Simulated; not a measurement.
The same redistribution along the group Al, Ga, In.

Calculated with an electronic-structure code (gas phase, PBE0-D4/def2-TZVP geometries, no zero-point term in ΔE). CCSD(T)/CBS is the MP2 limit (def2-TZVPP, def2-QZVPP) plus CCSD(T) − MP2 in def2-TZVPP, frozen cores. This one scheme is used for every species. DFT in def2-TZVPP. B3LYP here is the variant with VWN-RPA as its local correlation; programs differ in this. def2 core potentials past Kr. For Ga, In outer-core shells are correlated without core-valence functions, which leaves a few kJ/mol of doubt a bond. Scalar relativity is left out up to krypton. One conformer a species, not always the lowest.

```tsv
reaction	B3LYP-D4 (kJ/mol)	ωB97X-V (kJ/mol)	ωB97M-V (kJ/mol)	CCSD(T)/CBS(def2) (kJ/mol)
`CC(C)[O][AlH][F]` + `F[SiH2]Cl` → `[F][AlH][F]` + `CC(C)O[SiH2]Cl`	-14	-14	-14	-17
`CC(C)[O][GaH][F]` + `F[SiH2]Cl` → `[F][GaH][F]` + `CC(C)O[SiH2]Cl`	8	6	7	13
`CC(C)[O][InH][F]` + `F[SiH2]Cl` → `[F][InH][F]` + `CC(C)O[SiH2]Cl`	-6	-7	-5	4
```

Largest T1 diagnostic: 0.017, for `[F][InH][F]`.

Wall-clock times of runs on species here: PBE0-D4/def2-TZVP vibrational analysis (5 runs), 9 s to 1.9 min each. They ran on 2 to 4 threads of AMD EPYC 7R13 or Arm Neoverse V2 (where recorded), plus one NVIDIA H100 GPU for one of the runs. Some shared hosts and GPUs; development build.
